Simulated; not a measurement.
Species: the berkelium ion Bk42+. Configuration: [Kr] 4d10 4f9 (the NIST ground configuration).

Method: Dirac Kohn-Sham, PBE, spin-unpolarised, spherical densities, point nucleus; open shells are shared between the two j in proportion to 2j + 1; computed with a radial shooting solver on a logarithmic mesh with Libxc functionals.

Energy parts (eV):
| part | energy |
|---|---|
| total | -849216.10 |
| kinetic | 1083160.64 |
| electron-nucleus | -2135584.45 |
| Hartree | 215762.26 |
| exchange-correlation | -12554.54 |

Orbitals (lengths in bohr, moments of r in powers of bohr; <r^-3> diverges for s and p1/2; r(90%) holds 90 % of the orbital's charge):
orbital,occ.,eigenvalue (eV),r(90%),<r^4>,<r^-3>
1s1/2,2,-133687.9,0.0234,1.462e-07,-
2s1/2,2,-26820.49,0.0825,0.00001927,-
2p1/2,2,-25953.57,0.0712,0.00001086,-
2p3/2,4,-20946.90,0.0857,0.00002255,42940
3s1/2,2,-8084.138,0.200,0.0006754,-
3p1/2,2,-7694.517,0.192,0.0005671,-
3p3/2,4,-6515.717,0.219,0.0009572,11010
3d3/2,4,-5920.477,0.195,0.0005942,1969
3d5/2,6,-5688.546,0.202,0.0006872,1467
4s1/2,2,-3217.783,0.407,0.01197,-
4p1/2,2,-3040.106,0.407,0.01182,-
4p3/2,4,-2699.247,0.452,0.01808,3274
4d3/2,4,-2424.537,0.449,0.01717,569.6
4d5/2,6,-2360.279,0.461,0.01913,415.3
4f5/2,3.85714,-2009.632,0.438,0.01511,111.1
4f7/2,5.14286,-1990.762,0.443,0.01584,103.7

The highest occupied level is 4f7/2 at -1990.8 eV. The density falls to 0.001 e/bohr^3 at r = 0.95 bohr. For comparison, the ionisation energy in NIST's Atomic Spectra Database is 1970 eV (theoretical). In exact Kohn-Sham theory the highest level is minus the ionisation energy, but local and semilocal functionals leave it too shallow, through self-interaction and a potential that decays too fast; potentials with the right tail come closer.

Beside tabulated values, note that spin-unpolarised runs miss the spin-polarisation part of the exchange energy of open shells.

Timing: the calculation behind this needed 0.12 s (wall time) on one thread (processor not recorded).
